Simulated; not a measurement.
A set of 12 reactions (ligand exchange), with CCSD(T)/CBS values in kJ/mol:

```
                                                                                   reaction      ΔE
                              `CBOC(=O)O` + `O[SiH2][SiH3]` → `CBO[SiH2][SiH3]` + `O=C(O)O`   -24.2
                     `O[SiH2][NH][ZnH]` + `C[SiH](N)O` → `C[SiH](O)N[SiH2]O` + `[NH2][ZnH]`    10.7
                                  `OC[SiH]1C[SiH2]1` + H₂Se → `[SeH][SiH]1C[SiH2]1` + CH₃OH  -109.5
                                               `[NH2][Ge][Br]` + HCl → `[Cl][Ge][Br]` + NH₃   -44.3
`[Li][O][Si](C)(C)C` + `Cl[Si](Cl)(Cl)[SeH]` → `C[Si](C)(C)[Se][Si](Cl)(Cl)Cl` + `[Li][OH]`    45.3
                                            `F[SiH2]S[SiH3]` + H₂S → `[SiH3]S[SiH2]S` + H–F    74.1
                            `C[SiH2][Al]([CH3])[Cl]` + HCl → `C[SiH2]Cl` + `[CH3][AlH][Cl]`   -99.6
                 `NC[SiH2][NH][AlH2]` + `OC[SiH](F)F` → `F[SiH](F)C[O][AlH2]` + `NC[SiH2]N`   -35.7
                                 `O[SiH](O)[Si](F)(F)F` + H–F → `F[Si](F)(F)F` + `O[SiH2]O`  -171.0
                                                     `C=CB(Cl)Cl` + HI → `ClB(Cl)I` + `C=C`   -25.6
                         `C[SiH](O)F` + `[NH2][GeH2][OH]` → `[OH][GeH2][NH][SiH](O)F` + CH₄  -100.0
                                                 `[SH][InH2]` + `OBF` → `FB[O][InH2]` + H₂S    35.4
```

Isolated molecules relaxed with PBE0-D4/def2-TZVP; ΔE leaves out vibrations. CBS: MP2 limit from def2 TZ/QZ plus the TZ coupled-cluster correction, frozen cores. This one scheme is used for every species. Functionals use def2-TZVPP. B3LYP here is the variant with VWN-RPA as its local correlation; programs differ in this. def2 core potentials past Kr. For Br, Ge, I, In, Li, Se outer-core shells are correlated without core-valence functions, which leaves a few kJ/mol of doubt a bond. Scalar relativity is left out up to krypton. One conformer a species, not always the lowest. Close contacts that the SMILES don't draw, and that count in the energies: H···Si 1.64 Å in `OC[SiH]1C[SiH2]1`.

Question: Give the mean, mean absolute and largest difference (level minus CCSD(T)/CBS, kJ/mol) for: PBE-D4, PBE0-D4, B3LYP-D4, ωB97X-V, ωB97M-V, B2PLYP, PBE, HF/def2-TZVPP, MP2/def2-TZVPP, SCS-MP2/def2-TZVPP, CCSD/def2-TZVPP, HF/def2-QZVPP, SCS-MP2/def2-QZVPP, HF/CBS(def2). (An estimate is asked.)

Answer: the program gave:
```
             level  mean  mean absolute  largest
            PBE-D4   3.4           10.1     30.3
           PBE0-D4   2.3            7.2     19.1
          B3LYP-D4   1.1            5.2      9.6
           ωB97X-V   1.4            3.1      7.0
           ωB97M-V   1.5            4.4     17.0
            B2PLYP   1.6            5.0     14.3
               PBE   5.2            7.9     23.3
     HF/def2-TZVPP   1.7           16.7     39.2
    MP2/def2-TZVPP  -2.5            4.1     -9.4
SCS-MP2/def2-TZVPP  -0.9            4.3    -13.2
   CCSD/def2-TZVPP   2.7            4.5     13.9
     HF/def2-QZVPP   1.5           17.3     41.3
SCS-MP2/def2-QZVPP  -2.2            4.1    -11.6
      HF/CBS(def2)   1.5           17.4     41.6
```

The largest T1 diagnostic in the set is 0.016, for `[NH2][ZnH]` (customary mark 0.02).

CCSD(T)/CBS is a level of theory with its own doubt, and the functionals carry their triple-zeta basis error, so these figures describe this set and don't rank the functionals.

Wall times of runs on species here (2 to 18 atoms): PBE-D4/def2-TZVPP single point (45 runs), 0.2 to 81 s each on 2 to 4 threads, plus one NVIDIA H100 GPU for 5 of the runs; B3LYP-D4/def2-TZVPP single point (45 runs), 0.25 to 18 s each on 2 to 4 threads, plus one NVIDIA H100 GPU for 5 of the runs; wB97X-V/def2-TZVPP single point (45 runs), 0.4 to 16 s each on 2 to 4 threads, plus one NVIDIA H100 GPU for 5 of the runs; wB97M-V/def2-TZVPP single point (45 runs), 0.55 to 34 s each on 2 to 4 threads, plus one NVIDIA H100 GPU for 5 of the runs; PBE0-D4/def2-TZVP relaxation (45 runs), 0.6 s to 3.9 min each on 2 to 4 threads, plus one NVIDIA H100 GPU for 5 of the runs; PBE0-D4/def2-TZVP vibrational analysis (31 runs), 1.2 s to 8.5 min each on 2 to 4 threads, plus one NVIDIA H100 GPU for one of the runs. They ran on various AMD EPYC, Arm Neoverse and Intel Xeon processors (where recorded). Some hosts and some GPUs were shared, and the program was a development build.
